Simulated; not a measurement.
Reactions of AlH$_{8}$NOSi$_{2}$ (`[NH2][Al]([SiH3])[SiH2]O`).

Calculated with an electronic-structure code (gas phase, PBE0-D4/def2-TZVP geometries, no zero-point term in ΔE). CCSD(T)/CBS adds triple-zeta CCSD(T) − MP2 to the extrapolated MP2 energy (def2 sets, frozen cores). This one scheme is used for every species. Functionals use def2-TZVPP. For Ga outer-core shells are correlated without core-valence functions, which leaves a few kJ/mol of doubt a bond. Scalar relativity is left out up to krypton. One conformer a species, not always the lowest.

```json
{"reaction": "`[NH2][Al]([SiH3])[SiH2]O` + `C1NCS1` → `[SiH3]N1CSC1` + `[NH2][AlH][SiH2]O`", "CCSD(T)/CBS(def2) (eV)": "-0.36"}
{"reaction": "`[NH2][Al]([SiH3])[SiH2]O` + CH₃OH → `C[O][Al]([NH2])[SiH3]` + `O[SiH3]`", "CCSD(T)/CBS(def2) (eV)": "-1.46"}
{"reaction": "`[NH2][Al]([SiH3])[SiH2]O` → `[NH2][Al]([OH])[SiH3]` + `[SiH2]`", "CCSD(T)/CBS(def2) (eV)": "?"}
{"reaction": "`[NH2][Al]([SiH3])[SiH2]O` + `OBF` → `O[SiH2]OBF` + `[NH2][AlH][SiH3]`", "CCSD(T)/CBS(def2) (eV)": "?"}
{"reaction": "`[NH2][Al]([SiH3])[SiH2]O` + H₂O → `O[SiH2]O` + `[NH2][AlH][SiH3]`", "CCSD(T)/CBS(def2) (eV)": "-1.23"}
{"reaction": "`[NH2][Al]([SiH3])[SiH2]O` + `C[O][Ga]([OH])[SH]` → `C[O][Ga]([SH])[O][SiH3]` + `[NH2][AlH][SiH2]O`", "CCSD(T)/CBS(def2) (eV)": "-0.92"}
{"reaction": "`[NH2][Al]([SiH3])[SiH2]O` + `C[SiH3]` → `[NH2][Al]([SiH3])[CH2][SiH3]` + `O[SiH3]`", "CCSD(T)/CBS(def2) (eV)": "-0.22"}
{"reaction": "`[NH2][Al]([SiH3])[SiH2]O` + H₂O → `[NH2][Al]([OH])[SiH3]` + `O[SiH3]`", "CCSD(T)/CBS(def2) (eV)": "?"}
{"reaction": "`[NH2][Al]([SiH3])[SiH2]O` → `[NH2][AlH][O][SiH2][SiH3]`", "CCSD(T)/CBS(def2) (eV)": "-1.64"}
{"reaction": "`[NH2][Al]([SiH3])[SiH2]O` + `S[SiH2]Cl` → `[SiH3]S[SiH2]Cl` + `[NH2][AlH][SiH2]O`", "CCSD(T)/CBS(def2) (eV)": "-0.55"}
```

Fill in the missing values. (Estimate.)

The calculation gave: `[NH2][Al]([SiH3])[SiH2]O` → `[NH2][Al]([OH])[SiH3]` + `[SiH2]`: +1.81 eV; `[NH2][Al]([SiH3])[SiH2]O` + `OBF` → `O[SiH2]OBF` + `[NH2][AlH][SiH3]`: -1.20 eV; `[NH2][Al]([SiH3])[SiH2]O` + H₂O → `[NH2][Al]([OH])[SiH3]` + `O[SiH3]`: -1.48 eV.

Largest T1 diagnostic: 0.014, for `[SiH2]`.

Wall times of runs on species here (3 to 15 atoms): PBE0-D4/def2-TZVPP single point (21 runs), 0.2 to 6 s each on 2 to 4 threads, plus one NVIDIA H100 GPU for 2 of the runs; CCSD(T)/def2-TZVPP single point (21 runs), 0.3 s to 5 min each on 2 to 4 threads, plus one NVIDIA H100 GPU for 3 of the runs; PBE0-D4/def2-TZVP relaxation (21 runs), 0.8 s to 2.3 min each on 2 to 4 threads, plus one NVIDIA H100 GPU for 3 of the runs; PBE0-D4/def2-TZVP vibrational analysis (14 runs), 0.8 s to 4 min each on 2 to 4 threads. They ran on various AMD EPYC, Arm Neoverse and Intel Xeon processors (where recorded). Some hosts and some GPUs were shared, so the times are rough. The program was a development build.
